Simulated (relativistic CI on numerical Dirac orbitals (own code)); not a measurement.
**Ho³¹⁺: computed level list**

Method of calculation: Dirac-Coulomb-Breit CI, orbitals from a KLI potential per configuration, model QED, unscaled Slater integrals (own radial code, finite nucleus).

Configuration list (outside the closed core [Ar] 3d10): 4s²4p⁶, 4s²4p⁵4d, 4s4p⁶4d, 4s²4p⁵4f, 4s4p⁶4f, 4s²4p⁵5s, 4p⁶4d4f, 4s²4p⁵5p, 4s4p⁶5s, 4s²4p⁵5d, 4s4p⁶5p, 4s²4p⁵5f, 4s²4p⁵5g, 4s4p⁶5d, 4p⁶4f5s, 4s²4p⁵6s, 4s4p⁶5f, 4s²4p⁵6p, 4s4p⁶5g, 4s²4p⁵6d, 4s²4p⁵6f, 4p⁶4d², 4p⁵4d³, 4p⁵4d²4f, 4p⁵4d²5s, 4p⁵4d²5p, 4p⁶4f², 4p⁵4d4f², 4p⁵4f³, 4p⁵4f²5s, 4p⁵4f²5p, 4p⁶4d5s, 4p⁵4d4f5s, 4p⁵4d5s², 4p⁵4d5s5p. Double excitations out of closed p, d and f shells are left out; levels of such configurations are missing from the list, as are those of other unlisted configurations, and high levels can miss mixing partners. These lack a partner that the ground configuration has and come out too high: 4s²4p⁵5d, 4s²4p⁵5f, 4s²4p⁵5g, 4s²4p⁵6s, 4s²4p⁵6p.

```tsv
No.	Configuration	Term	J	E (Ry)	%	Landé g	Lifetime (s)
1	4s²4p⁶	¹S	0	0.0000	100		
2	4s²4p⁵4d	³P°	0	9.1231	100		
3	4s²4p⁵4d	³P°	1	9.3776	79	1.284	2.08e-09
4	4s²4p⁵4d	³F°	3	9.6000	60	1.075	7.22e-02
5	4s²4p⁵4d	³D°	2	9.6879	53	1.106	1.96e-03
6	4s²4p⁵4d	³F°	4	10.1746	100	1.247	3.28e-04
7	4s²4p⁵4d	¹D°	2	10.3403	48	1.183	6.30e-05
8	4s²4p⁵4d	³D°	3	10.7030	67	1.223	6.81e-05
9	4s²4p⁵4d	³D°	1	11.6009	56	0.801	2.68e-12
10	4s²4p⁵4d	³F°	2	13.3929	70	0.777	7.50e-07
11	4s²4p⁵4d	³D°	2	14.2614	41	1.255	7.61e-07
12	4s²4p⁵4d	³F°	3	14.4111	39	1.110	6.51e-07
13	4s²4p⁵4d	¹P°	1	15.0161	72	0.906	5.00e-13
14	4s4p⁶4d	³D	1	19.8273	81	0.496	4.48e-12
15	4s4p⁶4d	³D	2	20.0904	78	1.148	3.37e-12
16	4s4p⁶4d	³D	3	20.7281	83	1.320	3.28e-12
17	4s4p⁶4d	¹D	2	21.5582	90	1.010	2.13e-12
18	4s²4p⁵4f	³G	4	22.1250	60	1.039	2.46e-12
19	4s²4p⁵4f	³G	5	22.1471	100	1.198	2.81e-12
20	4s²4p⁵4f	³D	1	22.2768	81	0.497	1.01e-12
21	4s²4p⁵4f	³F	3	22.3559	39	0.960	2.25e-12
22	4s²4p⁵4f	³D	2	22.4300	50	1.010	1.21e-12
23	4s²4p⁵4f	³F	4	22.5964	66	1.166	2.62e-12
24	4s²4p⁵4f	³D	3	22.6238	37	1.184	1.44e-12
25	4s²4p⁵4f	¹D	2	22.8776	58	0.934	2.25e-12
26	4s²4p⁵4f	³G	3	26.0177	69	0.834	2.41e-12
27	4s²4p⁵4f	³D	3	26.3020	48	1.188	2.06e-12
28	4s²4p⁵4f	³G	4	26.3074	37	1.087	2.76e-12
29	4s²4p⁵4f	³F	2	26.4692	43	0.884	2.34e-12
30	4s4p⁶4f	³F°	2	32.9075	100	0.664	1.12e-12
31	4s4p⁶4f	³F°	3	32.9610	95	1.077	1.10e-12
32	4s4p⁶4f	³F°	4	33.0773	100	1.248	1.13e-12
33	4s4p⁶4f	¹F°	3	33.3884	95	1.001	1.09e-12
34	4s²4p⁵5s	³P°	2	36.1288	100	1.498	1.16e-09
35	4s²4p⁵5s	¹P°	1	36.2533	64	1.174	5.63e-13
36	4s²4p⁵5p	³P	1	38.9161	45	1.594	6.79e-13
37	4s²4p⁵5p	³D	2	39.0035	51	1.157	6.77e-13
38	4s²4p⁵5s	³P°	0	40.0674	99		5.04e-10
39	4s²4p⁵5s	³P°	1	40.1425	64	1.319	1.28e-12
40	4s²4p⁵5p	¹P	1	40.5418	55	1.268	8.25e-13
41	4s²4p⁵5p	³D	3	40.5522	100	1.331	8.00e-13
42	4s²4p⁵5p	³P	2	40.7577	67	1.335	7.79e-13
43	4p⁶4d²	³F	2	40.9064	80	0.738	
44	4s²4p⁵5p	¹S	0	41.1726	53		8.37e-13
45	4p⁶4d²	³P	0	41.4400	80
```

Energies count from the lowest computed level; ° marks odd parity; lifetimes are radiative, by E1, M1, E2, M2, E3 decay to levels of this space only; some are left blank where a channel outside the calculation adds to the decay or the decay crosses a small, uncertain gap.

The mean weight of the leading LS term, summed over parents, in these 45 levels is 70 %, and that of the leading jj configuration (from the same eigenvectors) 93 %, so jj coupling describes them better and the LS labels are nominal.

At this charge energies of transitions that change n are usually good to better than 1 %, and those within a shell (Δn = 0) to a few per cent.

LS names give the leading component of a level, which can be under half, so a name can repeat, a term be missing and a line seem to break the LS rules.

Timing: the calculation behind this took 2.6 s of wall time on one thread of Intel Xeon 6975P-C (Granite Rapids). The host was shared with other jobs, which can slow a run.
